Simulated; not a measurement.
The nobelium ion No8+, configuration [Rn] 5f8.

All-electron calculation, scalar-relativistic Kohn-Sham, LB94 model potential, spin-polarised, spherical densities, finite nucleus; open shells are filled with parallel spins first (spin-orbit coupling, left out, can overturn this in heavy ions); Fermi nuclear charge, rms radius 5.9 fm (estimated from 0.836 A^(1/3) + 0.57 fm). Program: a radial shooting solver on a logarithmic mesh with Libxc functionals.

Energy parts (eV):
| part | energy |
|---|---|
| kinetic | 1231428.63 |
| electron-nucleus | -2561928.54 |
| Hartree | 351976.86 |
(The LB94 potential has no energy functional, so no total or exchange-correlation energy is given.)

Orbitals (lengths in bohr, moments of r in powers of bohr; r(max) is where P^2 peaks):
orbital,occ.,eigenvalue (eV),r(max)
1s down,1,-150533.6,0.006625
1s up,1,-150533.6,0.006625
2s down,1,-29473.52,0.04079
2s up,1,-29473.48,0.04079
2p down,3,-23495.57,0.03609
2p up,3,-23495.53,0.03609
3s up,1,-7795.715,0.1165
3s down,1,-7795.383,0.1165
3p up,3,-6175.119,0.1220
3p down,3,-6174.665,0.1220
3d up,5,-4987.057,0.1003
3d down,5,-4986.757,0.1003
4s up,1,-2209.762,0.2584
4s down,1,-2208.844,0.2584
4p up,3,-1684.217,0.2816
4p down,3,-1683.644,0.2816
4d up,5,-1231.980,0.2841
4d down,5,-1231.479,0.2842
4f up,7,-780.7759,0.2418
4f down,7,-780.0337,0.2419
5s up,1,-624.4248,0.5213
5s down,1,-623.9538,0.5209
5p up,3,-452.4666,0.5863
5p down,3,-451.1727,0.5854
5d up,5,-294.3886,0.6503
5d down,5,-292.2940,0.6486
6s up,1,-197.2693,1.051
6s down,1,-193.7703,1.050
6p up,3,-148.9399,1.238
5f up,7,-146.4281,0.7524
6p down,3,-146.0008,1.242
5f down,1,-143.5452,0.7476
6d up,0,-104.2987,1.523
6d down,0,-102.3660,1.537
7s up,0,-92.8524,2.074
7s down,0,-91.8544,2.089

The highest occupied level is 5f down at -143.55 eV. The electron density at the nucleus is 1.64e+07 e/bohr^3 (large components only). The density falls to 0.001 e/bohr^3 at r = 2.72 bohr. For comparison, the ionisation energy in NIST's Atomic Spectra Database is 140 eV (theoretical). In exact Kohn-Sham theory the highest level is minus the ionisation energy, but local and semilocal functionals leave it too shallow, through self-interaction and a potential that decays too fast; potentials with the right tail come closer.

The run behind this took 0.35 s of wall time on one thread (processor not recorded).
